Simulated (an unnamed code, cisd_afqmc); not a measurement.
Species: CsCl, charge 1, doublet. CsCl+ (parent SMILES [Cl][Cs], doublet).
B3LYP-D3(BJ)/def2-TZVP minimum from the unnamed code:
```
Cs
Cl 1 4.1780
```
Charge +1, spin multiplicity 2.

Total energies in def2-SVP, 7 correlated electrons, 9 frozen orbitals. UHF or UKS for unpaired electrons; spin-orbit terms are left out. Cores are frozen in correlated methods (noble-gas shells, and filled d and f shells in the p block). Past Kr the def2 sets carry scalar-relativistic core potentials. AFQMC is phaseless with a CISD trial state; ± is one standard error, without the phaseless bias. Outlying blocks are dropped, and bars are widened where a walk drifts. Over all cases where full CI ran beside it in this data, AFQMC minus full CI had a median of +0.1 mEh and passed +0.4 mEh in a tenth of the cases. The spin of ClCs+ (parent SMILES [Cl][Cs], doublet) was assumed, and the state is the lowest solution found for it.

The bar of a AFQMC/CISD walk is widened from 0.05 to 0.14 mEh, since its halves differ by 0.29 mEh.

| method | program | energy (Eh) | minus CCSDTQ (mEh) |
|---|---|---|---|
| HF | unnamed code | -479.05187 | 127.74 |
| MP2 | unnamed code | -479.16145 | 18.17 |
| CCSD | unnamed code | -479.17818 | 1.43 |
| CCSD(T) | unnamed code | -479.17928 | 0.33 |
| CCSDT(Q) | unnamed code | -479.17960 | 0.01 |
| CCSDTQ | unnamed code | -479.17961 | 0.00 |
| AFQMC/CISD | cisd_afqmc | -479.1795 ± 0.0002 | 0.1 ± 0.2 |

Rough core times of the unnamed code's runs on a shared machine: CCSD(T) under 20 s, CCSDT(Q) 30 s, CCSDTQ 4 min.
